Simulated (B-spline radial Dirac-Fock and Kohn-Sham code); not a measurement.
# The Sg atom: differential elastic cross section for electrons at 200 keV

Level of theory: relativistic (Dirac) partial waves in the static field of the Dirac-Fock atom with Furness-McCarthy exchange, without polarisation or absorption potentials; a radial B-spline solver.

| θ (°) | dσ/dΩ (Å²/sr) | Sherman function |
| --- | --- | --- |
| 0 | 375 | 0.000 |
| 1 | 45.3 | 0.000 |
| 2 | 8.16 | 0.000 |
| 3 | 2.40 | 0.000 |
| 5 | 0.471 | 0.000 |
| 7 | 0.155 | 0.000 |
| 10 | 0.0469 | 0.000 |
| 15 | 0.0113 | 0.001 |
| 20 | 0.00395 | 0.006 |
| 25 | 0.00174 | 0.019 |
| 30 | 0.000886 | 0.037 |
| 40 | 0.000321 | 0.076 |
| 50 | 0.000163 | 0.077 |
| 60 | 0.000103 | 0.019 |
| 70 | 7.35e-05 | -0.084 |
| 80 | 5.61e-05 | -0.211 |
| 90 | 4.45e-05 | -0.343 |
| 100 | 3.61e-05 | -0.469 |
| 110 | 2.99e-05 | -0.575 |
| 120 | 2.52e-05 | -0.649 |
| 130 | 2.17e-05 | -0.679 |
| 140 | 1.90e-05 | -0.654 |
| 150 | 1.71e-05 | -0.567 |
| 160 | 1.58e-05 | -0.420 |
| 170 | 1.50e-05 | -0.224 |
| 180 | 1.48e-05 | 0.000 |

The total elastic cross section is 0.218 Å², the first transport cross section 0.000883 Å² and the second, weighted with (3/2) sin²θ, 0.00188 Å². The mean deflection is ⟨1 − cos θ⟩ = 0.00404, and 0.077 % of the collisions scatter beyond 90°.

Phase shifts modulo π (rad) for κ = −1 to −5: -1.330, 0.389, -0.232, -0.622, -0.904.

Values without a named source are computed, but for edge energies of neutral atoms, which are taken from tables.
